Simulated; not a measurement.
Trial structure: [YF3]+ (intended: bonds Y1–F2, Y1–F3, Y1–F4), every atom displaced at random, sigma 0.20 A.

```xyz
4

Y      0.0271     0.1763    -0.0671
F     -1.2175    -1.0267     0.2924
F     -0.5343     1.8481    -0.6500
F      1.7247    -0.9976     0.4247
```
Charge +1, spin multiplicity 2.

Task: Where does a relaxation with PBE0/def2-TZVP with def2 ECPs, unrestricted take it?

Result: After 27 energy evaluations the energy has fallen by 28.7 kcal/mol and the intended bonds are there. The end point (Cs): minimum.

Final geometry:
```xyz
4

Y     -0.0848     0.0798    -0.8102
F     -0.8354    -1.0957     0.7452
F     -0.2086     1.9508    -0.4898
F      1.1287    -0.9347     0.5547
```

At the end point <S²> = 0.76. Spin–orbit coupling is left out, which matters for heavy atoms. The multiplicity was held at 2; other spin states were not compared, and one may lie lower. Bonds are judged by distance (1.2 times the sum of covalent radii, 1.32 for bridging hydrogen, 1.5 where pieces are held stiffly; atoms across a flat four-ring of two O, N, S or halogen bridges, and doubly bridged s-block atoms, are not joined).

The first relaxation and Hessian took around 9 core-minutes (rough).
